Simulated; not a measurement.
The gradient vanishes at this geometry of GeH6.

```xyz
7

Ge     0.0000    -0.5328     0.0000
H      0.0000    -0.1839     1.4785
H      0.0000    -0.1839    -1.4785
H      0.9576     1.0462     0.0000
H      0.0000     1.3968     0.0000
H     -0.9576     1.0462     0.0000
H      0.0000    -2.1007     0.0000
```
Charge 0, spin multiplicity 1.

Q: Minimum or saddle, according to frozen-core MP2/def2-TZVP, restricted?

A: First-order saddle, 1868i cm⁻¹. Modes (cm⁻¹): 1868i, 553, 638, 822, 919, 992, 1143, 1166, 1388, 1549, 1656, 1959, 2044, 2208, 2261. The lowest imaginary mode moves mainly H5, H4, H6, H2, H3. Stepping along it and relaxing lowers the energy by 86.5 kcal/mol: it ends as separated GeH4 + H2 (closest contact H5···H6 3.3 Å), SMILES [GeH4].[H][H], and the point group is then Cs (minimum of the loosely bound pieces). At the end point: Distances between the pieces and their soft modes are only loosely converged.
